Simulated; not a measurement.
Someone meant to run CCSD/def2-SV(P) run with an electronic-structure code on O2Si, triplet, at a GFN2-xTB geometry (a higher spin typed on purpose: for a closed-shell molecule this is an excited state).

The input:
Input:
```yaml
crystal:
  periodic: [false, false, false]
  atoms:
    - {symbol: O, position_ang: [-1.25209476, 0.43857993, -0.24641232]}
    - {symbol: Si, position_ang: [-0.03540361, -0.36887068, 0.27017815]}
    - {symbol: O, position_ang: [0.36943280, -0.19612635, 0.12120487]}
basis:
  gaussian:
    orbitals: def2-SV_P_.json
magnetization: {spin_polarized: true, initial_magnetization: 2}
correlation: {method: ccsd}
```
The basis file holds def2-SV(P) in the JSON format of the Basis Set Exchange.

The log (banner, timings and long lists left out):

```
Functional definition: HF
428 factors; integrals over basis functions are off by at most 8.4e-4 eV
mean field evaluation 1: about -11514.9668 eV, gradient 4.1e1 eV
mean field evaluation 2: about -11515.0817 eV, gradient 4.1e1 eV
mean field evaluation 4: about -11519.8707 eV, gradient 6.4e0 eV
mean field evaluation 8: about -11520.0851 eV, gradient 2.8e-1 eV
mean field evaluation 16: about -11517.8152 eV, gradient 2.4e1 eV
mean field evaluation 32: about -11519.2407 eV, gradient 8.7e-1 eV
mean field evaluation 64: about -11519.1723 eV, gradient 5.5e-2 eV
mean field evaluation 96: about -11516.3848 eV, gradient 1.6e1 eV
mean field evaluation 128: about -11515.8731 eV, gradient 1.6e-1 eV
mean field evaluation 160: about -11516.8665 eV, gradient 1.0e0 eV
mean field evaluation 192: about -11519.1717 eV, gradient 1.5e-1 eV
mean field evaluation 224: about -11520.0750 eV, gradient 9.0e-1 eV
mean field evaluation 256: about -11517.2294 eV, gradient 2.7e-4 eV
mean field evaluation 288: about -11515.8567 eV, gradient 1.4e0 eV
mean field evaluation 320: about -11516.0550 eV, gradient 1.7e-1 eV
mean field evaluation 352: about -11514.7490 eV, gradient 4.0e-1 eV
mean field evaluation 384: about -11520.0898 eV, gradient 1.7e-3 eV
mean field -11520.08975839 eV, -423.3554900237 hartree, gradient 8.7e-6 eV, S^2 2.035310; 11 other end points of the search recorded, 0 dependent functions left out
determinant -11520.08975839 eV, -423.3554900237 hartree, with singles and doubles -11529.39297472 eV, -423.6973769176 hartree
determinant -11519.17238831 eV, -423.3217772950 hartree, with singles and doubles -11527.64803511 eV, -423.6332515700 hartree
determinant -11518.27222449 eV, -423.2886968848 hartree, with singles and doubles -11527.56603706 eV, -423.6302381970 hartree
determinant -11517.22935487 eV, -423.2503721331 hartree, with singles and doubles -11526.52175947 eV, -423.5918617035 hartree
7 core orbitals not correlated
reference -11520.08975839 eV, -423.3554900237 hartree; 9, 7 occupied and 30, 32 virtual orbitals, 428 factors
second order -8.78560670 eV of doubles, -0.00000000 eV of singles
cycle   1  -9.30494729 eV  change   -1.7e-3 eV  update   3.3e-3
cycle   2  -9.30642121 eV  change   -1.5e-3 eV  update   2.8e-3
cycle   3  -9.30584911 eV  change    5.7e-4 eV  update   1.7e-3
cycle   4  -9.30624953 eV  change   -4.0e-4 eV  update   7.6e-4
cycle   5  -9.30709389 eV  change   -8.4e-4 eV  update   2.2e-4
cycle   6  -9.30731137 eV  change   -2.2e-4 eV  update   1.2e-4
cycle   7  -9.30715622 eV  change    1.6e-4 eV  update   5.8e-5
cycle   8  -9.30708763 eV  change    6.9e-5 eV  update   1.8e-5
cycle   9  -9.30708992 eV  change   -2.3e-6 eV  update   8.6e-6
Total energy: -11529.39684831 eV, -423.6975192697 hartree
```

Task: What went wrong, and how is it mended?

Result: Two atoms were placed far too close. The run ends without an error, but with the wrong result: -423.69752 Eh against -438.78803 Eh for the correct input (15.09 Eh). Signs: the input puts the second O almost on top of Si, and the total energy is far too high; <S^2> (2.04 against 2.03) gives no warning. Mend: move them back to a bonding distance.
Input:
```diff
-    - {symbol: O, position_ang: [0.36943280, -0.19612635, 0.12120487]}
+    - {symbol: O, position_ang: [1.31405109, 0.20694376, -0.22639944]}
 basis:
```
